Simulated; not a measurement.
Reactions of C5H10O3, SMILES `CCCOC(=O)OC`.

Program: an electronic-structure code. Geometries: PBE0-D4/def2-TZVP. ΔE: electronic, gas phase. CCSD(T)/CBS adds triple-zeta CCSD(T) − MP2 to the extrapolated MP2 energy (def2 sets, frozen cores). This one scheme is used for every species, atoms too. DFT in def2-TZVPP. No spin–orbit coupling; open shells (•) take unrestricted orbitals. Spin–orbit coupling would lower the free atoms: a little for C, O. Elements past krypton have def2 core potentials. For Sn outer-core shells are correlated without core-valence functions, so the limit isn't a true one: a few kJ/mol of doubt a bond, and 10 to 20 or more in all where bonds break to atoms. One conformer a species, not always the lowest.

```csv
reaction,MP2/CBS(def2) (kcal/mol),CCSD/CBS(def2) (kcal/mol),PBE0-D4 (kcal/mol),HF/CBS(def2) (kcal/mol)
`CCCOC(=O)OC` + ethanol → `CCOC(=O)OC` + `CCCO`,-0.1,0.1,-0.1,0.7
`CCCOC(=O)OC` + `[F][Sn][SH]` → `C[S][Sn][F]` + `CCOC(=O)OC`,2.5,3.7,2.5,5.3
`CCCOC(=O)OC` + CH₄ → `CCOC(=O)OC` + ethane,2.2,2.0,1.6,1.4
`CCCOC(=O)OC` + CH₃NH₂ → `CCCNC` + `COC(=O)O`,-3.3,-2.1,-3.0,0.2
`CCCOC(=O)OC` → 5 C• + 10 H• + 3 O•,1815.7,1750.0,1790.7,1282.3
`CCCOC(=O)OC` + `CS[SiH3]` → `CC[SiH2]SC` + dimethyl carbonate,-6.8,-5.5,-6.4,-3.2
`CCCOC(=O)OC` + `[SiH3]S` → `CCC[SiH2]S` + `COC(=O)O`,-19.0,-16.7,-17.5,-12.4
`CCCOC(=O)OC` + H₂ → dimethyl carbonate + ethane,-10.3,-12.1,-11.9,-16.5
`CCCOC(=O)OC` + H₂ → `COC=O` + `CCCO`,-1.6,-2.8,-0.7,-2.7
`CCCOC(=O)OC` → `CCOC(=O)OC` + `[CH2]` (triplet),107.0,101.6,103.1,69.7
```

(1) Give the CCSD(T)/CBS values in the same order. (Best estimate.)

Largest T1 diagnostic: 0.016, for `[F][Sn][SH]`.

Answers

(1) The calculation gave: 0.0, 3.0, 2.1, -2.2, 1778.5, -5.9, -16.9, -11.1, -1.9, 104.0 kcal/mol.

Wall times of runs on species here (2 to 18 atoms): PBE0-D4/def2-TZVPP single point (19 runs), 0.05 to 3.9 s each on 2 to 4 threads, plus one NVIDIA H100 GPU for 4 of the runs; PBE0-D4/def2-TZVP vibrational analysis (15 runs), 0.15 s to 2.6 min each on 2 to 4 threads. They ran on various AMD EPYC, Arm Neoverse and Intel Xeon processors (where recorded). Some hosts and some GPUs were shared, and the program was a development build.
